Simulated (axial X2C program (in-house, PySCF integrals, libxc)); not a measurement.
**Ω levels of ClAcCl from open-shell CI on f0 s1 d(πδ)0**

Computed with an in-house all-electron X2C program for linear molecules (integrals from PySCF): two-component X2C with atomic mean-field Coulomb and Gaunt terms, basis Cl dyall-av3z, Ac dyall-v3z (cores contracted in-house). Orbitals come from Hartree–Fock averaged over the configuration Ac f0 s1 d(πδ)0; CI then distributes these electrons over the f, s, d(πδ) shells of Ac.

Cl–Ac–Cl held linear, both bonds 2.755 Å (near the minimum of the configuration average).

Active spinors (ω > 0):

```
shell    ω  ε (eV)                     character
    f  7/2    5.53                     100% Ac f
    f  5/2    5.55                     100% Ac f
    f  5/2    5.60             92% Ac f, 8% Cl d
    f  3/2    5.61             92% Ac f, 8% Cl d
    f  1/2    8.19   76% Ac f, 14% Cl d, 8% Cl p
    f  3/2    8.56                      97% Ac f
    f  1/2    9.43   76% Ac f, 10% Ac p, 8% Cl p
    s  1/2   -3.15  51% Ac s, 31% Ac d, 10% Cl p
d(πδ)  3/2    0.97                      98% Ac d
d(πδ)  5/2    1.05                      98% Ac d
d(πδ)  1/2    2.39   73% Ac d, 14% Cl d, 6% Cl p
d(πδ)  3/2    3.85                      99% Ac d
```

Lowest levels of this model:

```json
{"Ω": "1/2", "energy (cm⁻¹)": "0", "g∥": "2.00", "configuration": "100% s1"}
{"Ω": "3/2", "energy (cm⁻¹)": "7774", "g∥": "2.00", "configuration": "100% d(πδ)1"}
{"Ω": "5/2", "energy (cm⁻¹)": "8992", "g∥": "6.00", "configuration": "100% d(πδ)1"}
```

g∥ is the magnitude of 2⟨Lz + ge Sz⟩ for the +Ω component.

(1) From Ω and g∥ of the lowest level, whose 2⟨Lz + ge Sz⟩ is positive, find ⟨Sz⟩ and ⟨Lz⟩ (ge = 2.0023).

Occupations of the active spinors in the lowest level by ω, shell by shell in order of energy: -7/2: 0.00; -5/2: 0.00 0.00 0.00; -3/2: 0.00 0.00 0.00 0.00; -1/2: 0.00 0.00 0.00 0.00; 1/2: 0.00 0.00 1.00 0.00; 3/2: 0.00 0.00 0.00 0.00; 5/2: 0.00 0.00 0.00; 7/2: 0.00. The leading determinant has weight 1.00 among 4.

This point took 6.8 s on 1 thread of Arm Neoverse V2, with other jobs on the host.

There is no dynamic correlation: spin–orbit spacings and, for f shells, spacings inside one term are the most reliable numbers, splittings between terms come out too wide, and energies between configurations are not reliable, so the lowest level need not be the ground state of the molecule. At most 6 roots were kept for each Ω > 0 (twice that for Ω = 0) within 2.2 eV of the lowest, so higher up levels can be missing between those listed; levels with Ω > 0 are doubly degenerate and listed once, Ω = 0 levels singly. States that fill the shells left empty in the average are placed too high. The molecule was held linear; bending was not examined.

Results:

(1) Ω = ⟨Lz⟩ + ⟨Sz⟩ = 1/2 and ⟨Lz⟩ + ge⟨Sz⟩ = 1.000, so ⟨Sz⟩ = 0.50 and ⟨Lz⟩ = 0.00.
